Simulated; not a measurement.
Polarisabilities and homonuclear dispersion coefficients (atomic units). All-electron calculation, scalar-relativistic Kohn-Sham, LB94 model potential, spin-polarised, spherical densities, finite nucleus; open shells are filled with parallel spins first (spin-orbit coupling, left out, can overturn this in heavy ions); Fermi nuclear charge, rms radius of each element as measured or else 0.836 A^(1/3) + 0.57 fm. Program: a radial shooting solver on a logarithmic mesh with Libxc functionals. Response by self-consistent Sternheimer equations with the Hartree and adiabatic LDA kernel, the relativistic mass of each level held fixed and spin-orbit coupling left out. For heavy and open-shell atoms this level of theory can miss by tens of per cent. "Uncoupled" leaves out the induced potential. Quadrupole and octupole values are given only where no p, d or f shell is open.

species	configuration	alpha1 (bohr^3)	alpha1, uncoupled	C6	recommended alpha1
Eu	[Xe] 4f7 6s2	131.7	235.5	1849	184 +/- 20
U	[Rn] 5f3 6d1 7s2	114.3	217.7	-	129 +/- 17
Bh	[Rn] 5f14 6d5 7s2	44.03	91.23	540.3	38 +/- 4
Xe2+	[Kr] 4d10 5s2 5p4	12.51	20.82	89.16	-
O3+	[He] 2s2 2p1	1.362	2.302	1.233	-
W	[Xe] 4f14 5d4 6s2	54.81	110.8	623.6	68 +/- 15

Recommended values: Schwerdtfeger and Nagle, table of static dipole polarisabilities (2023 update), measured or computed.

Run times: 6 timed runs behind this took 0.4 to 7.9 s of wall time each (median 3.7 s), on one thread (processor not recorded).
